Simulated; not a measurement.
Someone meant to run SVWN5/6-31G* run with an electronic-structure code on CH5Si, charge -1, singlet, geometry from GFN2-xTB (a gas-phase anion, which may not be bound at this level).

Input for the program:
Input:
```yaml
crystal:
  periodic: [false, false, false]
  atoms:
    - {symbol: C, position_ang: [-0.01988719, -0.09948217, -1.26656962]}
    - {symbol: Si, position_ang: [0.00791311, 0.00755088, 0.53010163]}
    - {symbol: H, position_ang: [-0.91126202, 0.34846772, -1.73680870]}
    - {symbol: H, position_ang: [0.86775006, 0.32705096, -1.76305989]}
    - {symbol: H, position_ang: [0.03655798, 1.22911263, 1.47473221]}
    - {symbol: H, position_ang: [-1.18943448, -0.69231292, 1.11923128]}
    - {symbol: H, position_ang: [1.20492807, -0.72113763, 1.08389994]}
basis:
  gaussian:
  orbitals: 6-31G*
hamiltonian:
  xc: {name: SVWN5}
total_charge: -1
```

It wrote (shortened):

```
Error: YAML parse error: error: line 12 column 11: `gaussian:` is empty; name the basis at `orbitals`, or remove the key
  --> <input>:12:11
   |
10 |     - {symbol: H, position_ang: [1.20492807, -0.72113763, 1.08389994]}
11 | basis:
12 |   gaussian:
   |           ^ `gaussian:` is empty; name the basis at `orbitals`, or remove the key
13 |   orbitals: 6-31G*
14 | hamiltonian:
   |
```

### Question
What went wrong, and how is it mended?

### Answer
The block under gaussian lost its indent. The program stops before any SCF cycle: `Error: YAML parse error: error: line 12 column 11: 'gaussian:' is empty; name the basis at 'orbitals', or remove the key`. Mend: indent orbitals under gaussian.
Input:
```diff
   gaussian:
-  orbitals: 6-31G*
+    orbitals: 6-31G*
 hamiltonian:
```
The mended run converges to -328.95080 Eh.
